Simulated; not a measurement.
All-electron atom: Co in [Ar] 3d7 4s2. Method: scalar-relativistic Kohn-Sham, r2SCAN, spin-polarised, spherical densities, finite nucleus; open shells are filled with parallel spins first; meta-GGA in the generalised Kohn-Sham scheme; Fermi nuclear charge, rms radius 3.7875 fm; computed with a radial shooting solver on a logarithmic mesh with Libxc functionals.

X-ray form factor f0, the Fourier transform of the density (f0(0) = 27):

sin(theta)/lambda (1/angstrom)  f0 (electrons)
0.05                                    26.355
0.1                                     24.779
0.15                                    22.889
0.2                                     21.031
0.25                                    19.282
0.3                                     17.638
0.4                                     14.672
0.5                                     12.221
0.6                                     10.332
0.8                                      7.968
1                                        6.738
1.25                                     5.770
1.5                                      4.934
2                                        3.422

Time and hardware: the calculation behind this took 0.16 s on one thread (processor not recorded).
